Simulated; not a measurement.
Values are calculated unless marked as measured or tabulated.
Ionisation of the neptunium ion Np3+, [Rn] 5f4, to [Rn] 5f3 as the strength of local exchange is varied. Code: a radial shooting solver on a logarithmic mesh with Libxc functionals. Model: Dirac Kohn-Sham, Slater X-alpha exchange (alpha = 2/3 is LDA exchange), no correlation, spin-unpolarised, spherical densities, finite nucleus; open shells fill j = l - 1/2 first; Fermi nuclear charge, rms radius 5.7436 fm.

alpha  E(Np3+) (hartree)  exchange (hartree)  IE (eV)  -e of the level emptied (eV)  <r> of it (bohr)
0.615        -28798.6843           -426.7068   31.655                24.698 (5f5/2)             1.368
0.621        -28802.8476           -430.9329   31.796                24.827 (5f5/2)             1.366
0.63         -28809.0937           -437.2743   32.009                25.022 (5f5/2)             1.362
0.667        -28834.7865           -463.3732   32.894                25.831 (5f5/2)             1.349
0.69         -28850.7693           -479.6201   33.450                26.342 (5f5/2)             1.341
0.779        -28912.7003           -542.6562   35.651                28.371 (5f5/2)             1.311
0.86         -28969.1808           -600.2576   37.720                30.290 (5f5/2)             1.286
0.963        -29041.1617           -673.8220   40.438                32.825 (5f5/2)             1.256

NIST Atomic Spectra Database: 33.8 +/- 0.4 eV (semi-empirical). The Delta-SCF value meets it near alpha = 0.70. Spin polarisation and multiplet splitting are left out, so open shells lie too high by an amount that depends on their filling.

Beside tabulated values, note that spin-unpolarised runs miss the spin-polarisation part of the exchange energy of open shells.

Run times: 16 timed runs behind this took 0.23 to 0.25 s of wall time each (median 0.24 s), on one thread (processor not recorded).
